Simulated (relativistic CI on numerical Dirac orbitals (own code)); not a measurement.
## Rg7+: computed level list

Computed by Dirac-Coulomb-Breit CI, orbitals from a KLI potential per configuration, model QED (radiative potential, 1s self-energy scaled to tabulated hydrogen-like ionisation energies up to Z = 110 and extrapolated), unscaled Slater integrals (own radial code, finite nucleus).

Configuration list (outside the closed core [Xe] 4f14 5d10 5f14 6s2): 6p6.6d4, 6p6.6d3.7s, 6p6.6d3.6f, 6p6.6d2.7s.7p, 6p6.6d3.7p, 6p5.6d5, 6p6.6d2.6f.7s, 6p6.6d3.6g, 6p6.6d3.7d, 6p6.6d3.8s, 6p6.6d3.8p, 6p6.6d2.7s2, 6p6.6d.6f.7s2, 6p6.6d.7s2.7p, 6p6.6d.6g.7s2, 6p6.6d.7s2.7d, 6p6.6d2.7p2, 6p6.6d.7s.7p2, 6p6.6d.6f.7p2, 6p6.6d.7p3, 6p6.6d.6g.7p2, 6p6.6d.7p2.7d. Double excitations out of closed p, d and f shells are left out; levels of such configurations are missing from the list, as are those of other unlisted configurations, and high levels can miss mixing partners.

The lowest level is 6p6.6d4 3P_0, with 54 % of that term; Hund's rules for 6p6.6d4 give 5D with J = 0, of which the calculation keeps J, while another term leads.

```csv
No.,Configuration,Term,J,E (cm⁻¹),%,Landé g
1,6p6.6d4,3P,0,0.0,54,
2,6p6.6d4,5D,1,21172.2,66,1.500
3,6p6.6d4,5D,2,32289.3,63,1.337
4,6p6.6d4,3F,4,35088.7,31,1.129
5,6p6.6d4,5D,3,37131.3,43,1.251
6,6p6.6d4,5D,0,52166.7,61,
7,6p6.6d4,3F,2,55361.2,33,1.069
8,6p6.6d4,3H,4,55812.0,42,1.148
9,6p6.6d4,3G,3,57867.8,47,1.074
10,6p6.6d4,3P,1,62048.9,50,1.233
11,6p6.6d4,3H,5,63074.4,70,1.083
12,6p6.6d4,3H,6,66887.5,56,1.093
13,6p6.6d4,3D,2,68866.6,38,1.181
14,6p6.6d4,3F,3,70336.1,43,1.134
15,6p6.6d4,3G,4,70525.3,61,1.033
16,6p6.6d4,3F,2,79933.5,43,0.999
17,6p6.6d4,3F,4,82833.7,44,1.230
18,6p6.6d4,3F,3,88497.6,43,1.129
19,6p6.6d4,3D,1,91174.4,32,0.553
20,6p6.6d4,3F,4,92899.5,39,1.108
21,6p6.6d4,3P,2,93161.7,47,1.287
22,6p6.6d4,3G,5,94333.4,68,1.150
23,6d3(4F).7s,5F,1,95908.5,40,0.445
24,6p6.6d4,1I,6,96950.9,56,1.073
25,6p6.6d4,1S,0,98731.5,47,
26,6d3(4F).7s,5F,2,101565.6,51,1.087
27,6p6.6d4,3F,2,101685.1,54,0.999
28,6p6.6d4,1F,3,103566.5,43,1.089
29,6p6.6d4,3P,1,114886.0,80,1.471
30,6p6.6d4,3F,3,116510.7,51,1.124
31,6d3(4F).7s,5F,3,117161.3,61,1.183
32,6p6.6d4,1G,4,117879.0,65,1.045
33,6p6.6d4,1D,2,119616.4,50,1.086
34,6p6.6d4,1S,0,119639.0,54,
35,6d3(4P).7s,5P,2,122409.1,30,1.359
36,6d3(4F).7s,5F,4,126054.8,43,1.212
37,6d3(4P).7s,5P,1,126850.9,58,1.964
38,6p6.6d4,3F,4,128228.7,34,1.184
39,6d3(2G).7s,3G,5,131401.6,40,1.229
40,6d3(4F).7s,3F,2,134509.2,52,1.034
41,6d3(2G).7s,3G,3,138863.0,58,0.920
42,6d3(2H).7s,3H,4,140104.1,51,0.956
43,6d3(2P).7s,1P,1,141598.1,30,1.035
44,6p6.6d4,1D,2,142069.1,53,1.002
45,6d3(2P).7s,3P,0,143623.3,90,
```

Energies count from the lowest computed level. Percentages are summed over parent terms; the parents shown are those of the largest component, closed shells are left out there.

The mean weight of the leading LS term, summed over parents, in these 45 levels is 50 %, and that of the leading jj configuration (from the same eigenvectors) 75 %, so jj coupling describes them better and the LS labels are nominal.

At this charge configurations can still be misplaced by up to about 7 % of their energy. Terms inside the open d or f shell come out 10 to 20 % too wide with unscaled integrals. Levels and lines within the n = 5 or 6 shells can be off by up to 10 % or somewhat more, and those that change n by about 2 %, since core polarisation is missing.

LS names give the leading component of a level, which can be under half, so a name can repeat, a term be missing and a line seem to break the LS rules.

Cost: the calculation behind this took 3.6 s of wall time on one thread of Arm Neoverse V2. The host was shared with other jobs, which can slow a run.
